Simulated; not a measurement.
The numbers below are computed, except where a source is named.
Species: Ti2+. Configuration: [Ne] 3s1 3p6 3d2 4p1 (not the ground configuration). Code: a radial shooting solver on a logarithmic mesh with Libxc functionals. Model: scalar-relativistic Kohn-Sham, r2SCAN, spin-polarised, spherical densities, finite nucleus; open shells are filled with parallel spins first; meta-GGA in the generalised Kohn-Sham scheme; Fermi nuclear charge, rms radius 3.5921 fm.

Radial electron density D(r) = 4 pi r^2 rho(r):

r (bohr),D(r) (e/bohr),spin D(r)
0.00866,4.803,0.0271
0.01128,7.211,0.0403
0.0148,10.57,0.0583
0.01927,14.64,0.0789
0.0251,19.14,0.0989
0.03294,23.36,0.111
0.04289,25.82,0.105
0.05585,25.65,0.0757
0.07331,22.94,0.0338
0.09546,20.08,0.0255
0.1243,20.09,0.108
0.1632,23.99,0.296
0.2125,27.68,0.458
0.2789,25.53,0.449
0.3631,17.32,0.423
0.4728,9.656,0.892
0.6206,8.013,2.05
0.8081,9.610,2.95
1.052,8.663,2.64
1.381,4.918,1.56
1.799,1.922,0.808
2.342,0.7676,0.569
3.074,0.4683,0.453
4.003,0.2435,0.243
5.254,0.06144,0.0614
6.841,0.006471,0.00647
8.908,0.0002257,0.000226

D(r) has 3 maxima, at r = 0.0484, 0.226, 0.862 bohr, and minima at 0.109, 0.578 bohr, inside which lie 2.14, 10.50 electrons.

Timing: the calculation behind this took 0.11 s (wall time) on one thread (processor not recorded).
